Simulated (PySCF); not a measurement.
Method: TPSSh-D3(BJ)/def2-TZVP // PBE-D3(BJ)/def2-SVP in PySCF. All species are isolated molecules in the gas phase. 

Reference species: [Au(CO)(H)] (neutral, multiplicity 1).

The mean distance from the central atom to its bonded neighbours is 1.798 Å. The charge on the central atom (Mulliken) is 0.12 e, the LUMO comes out as -2.67 eV and the HOMO–LUMO gap comes out as 4.57 eV.

Changed species: [Au(CO)(CN)] (L = CO, X = CN; the reference has L = CO, X = H).

Q: Predict the effect on the mean distance from the central atom to its bonded neighbours, charge on the central atom (Mulliken), LUMO and HOMO–LUMO gap.

A: the mean distance from the central atom to its bonded neighbours goes up by 0.164 Å, to 1.962 Å; the charge on the central atom (Mulliken) goes up by 0.18 e, to 0.30 e; the LUMO falls by 0.79 eV, to -3.46 eV; the HOMO–LUMO gap increases by 0.17 eV, to 4.74 eV.
